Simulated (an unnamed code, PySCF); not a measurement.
Gas-phase reaction R1 + R2 → P1, each structure at its B3LYP-D3(BJ)/def2-TZVP stationary point, reached from a drawn start (curvature not checked).
R1, H2O (SMILES O) (charge 0, multiplicity 1):
```xyz
3

O      0.000     0.000     0.390
H      0.000     0.765    -0.195
H      0.000    -0.765    -0.195
```
R2, H4MoO5 (SMILES O.[O]=[Mo](=[O])([OH])[OH]) (charge 0, multiplicity 1):
```xyz
10

Mo     0.3854    -1.0642     0.0768
O      1.1870     0.1433     0.9681
O      1.5091    -2.0719    -0.6836
O     -0.6412    -0.1930    -1.2064
O     -0.7080    -2.0724     1.2327
H     -0.7477     0.7772    -1.0548
H     -0.7408    -3.0352     1.2302
O     -0.4287     2.3454    -0.2364
H     -0.0688     3.0939    -0.7234
H      0.2538     2.0768     0.3970
```
P1, H6MoO6 (SMILES O.O.[O]=[Mo](=[O])([OH])[OH]) (charge 0, multiplicity 1):
```xyz
13

Mo    -0.38585     0.30523     0.50825
O      0.16541     1.34187     1.73532
O      0.91746    -0.14902    -0.50442
O     -1.89115     0.95691    -0.41844
O     -0.95118    -1.27437     1.29407
H     -1.81963     1.82176    -0.84263
H     -0.59786    -2.09709     0.87564
O      0.30988     2.66890    -0.75498
H      1.06561     2.31851    -1.24290
H      0.67187     3.04224     0.05927
O      0.45632    -3.03348    -0.23305
H      1.12325    -3.62330     0.13325
H      0.93587    -2.27826    -0.60949
```

P less R. No zero-point or thermal terms; no spin–orbit coupling. One arrangement of each flexible species, with no search for the lowest. No counterpoise correction.

Cores are frozen in the correlated methods.

Run with the unnamed code (Gaussian orbitals); PySCF for the D3/D4 terms. No computed number here is a measurement. Elements past Kr take the def2 small-core potentials, without spin–orbit coupling.

| level | reaction energy (kJ/mol) |
|---|---|
| HF/def2-TZVPPD | -11.8 |
| PBE/def2-TZVPPD | -26.1 |
| PBE-D3(BJ)/def2-TZVPPD | -33.5 |
| revPBE-D3(BJ)/def2-TZVPPD | -27.8 |
| r2SCAN/def2-TZVPPD | -37.2 |
| r2SCAN-D4/def2-TZVPPD | -39.2 |
| wB97M-V/def2-TZVPPD | … |
| B2PLYP-D4/def2-TZVPPD | … |
| CCSD(T)/def2-SVPD | … |

Question: Some entries are withheld; supply them.

Answer: 
- wB97M-V/def2-TZVPPD, reaction energy (kJ/mol): -33.6
- B2PLYP-D4/def2-TZVPPD, reaction energy (kJ/mol): -28.5
- CCSD(T)/def2-SVPD, reaction energy (kJ/mol): -38.0

The unnamed code is a quantum-chemistry and plane-wave program.
